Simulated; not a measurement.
Results of a calculation; reference values are marked as such.
The nuclear charge of the radium ion Ra2+ is varied continuously with 86 electrons held in [Rn]. Level of theory: scalar-relativistic Kohn-Sham, PBE, spin-polarised, spherical densities, point nucleus (a radial shooting solver on a logarithmic mesh with Libxc functionals). By the Hellmann-Feynman theorem dE/dZ = E(electron-nucleus)/Z, the electronic potential at the nucleus. The scalar-relativistic energy here is not variational (the density holds large components alone), so the two differ by a part that grows with Z.

Z,E (hartree),E(electron-nucleus)/Z (hartree),HOMO,e(HOMO) (eV),<r> HOMO (bohr)
87.5,-24614.4071,-707.030,6p,-22.860,2.142
87.75,-24793.6494,-710.311,6p,-25.717,2.100
88,-24973.7381,-713.602,6p,-28.659,2.060
88.25,-25154.6755,-716.900,6p,-31.685,2.023
88.5,-25336.4644,-720.208,6p,-34.792,1.987
88.75,-25519.1071,-723.526,6p,-37.979,1.954
89,-25702.6064,-726.852,6p,-41.243,1.922

The central difference of E at Z = 88 is -722.052 hartree, to compare with the third column; the second derivative is -13.6 hartree.

Time and hardware: 7 timed runs behind this took 0.34 to 0.36 s of wall time each (median 0.36 s), on one thread (processor not recorded).
